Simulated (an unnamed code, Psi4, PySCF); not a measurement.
Complex: C2H2 (SMILES C#C) (first 4 atoms) with H4OSi (SMILES O[SiH3]); geometry from B3LYP-D3(BJ)/def2-TZVP.
(charge 0, multiplicity 1):
```xyz
10

C      0.135     0.803     0.537
C      0.225    -0.389     0.456
H      0.058     1.861     0.606
H      0.309    -1.446     0.381
O     -1.087    -0.082     3.467
Si     0.205    -0.029     4.490
H     -0.897    -0.010     2.523
H      1.160    -1.137     4.234
H     -0.343    -0.154     5.856
H      0.953     1.248     4.370
```

Counterpoise-corrected where a basis set is named; no monomer relaxation. Rows marked so take none.

Cores are frozen in the correlated methods. CBS(a, b) extrapolates the correlation energy as X⁻³ and adds the Hartree–Fock energy of set b. Rows in 3-21G, 6-31G* carry no dispersion term and start afresh at each structure (6-31G* with six Cartesian d functions).

The values were computed with the unnamed code; Psi4 for SAPT; PySCF for 3-21G rows, 6-31G* rows, the dispersion terms.

```
level                                                                 interaction energy (meV)
--------------------------------------------------------------------  ------------------------
HF/3-21G (no counterpoise)                                                              -128.8
SVWN5/def2-TZVPPD                                                                       -243.1
B97M-V/def2-TZVPPD                                                                      -161.3
B3LYP/6-31G*                                                                                 …
B3LYP/6-31G* (no counterpoise)                                                          -175.3
B3LYP-D3(BJ)/def2-TZVPPD                                                                -173.6
PBE0-D3(BJ)/def2-TZVPPD                                                                 -178.7
MP2/CBS(aug-cc-pV(D+d)Z, aug-cc-pV(T+d)Z) + ΔCCSD(T)/aug-cc-pV(D+d)Z                         …
SAPT0/jun-cc-pV(D+d)Z                                                                   -127.9
```

Question: What belongs in the gaps?

Answer: 
- B3LYP/6-31G*, interaction energy (meV): -110.2
- MP2/CBS(aug-cc-pV(D+d)Z, aug-cc-pV(T+d)Z) + ΔCCSD(T)/aug-cc-pV(D+d)Z, interaction energy (meV): -153.1
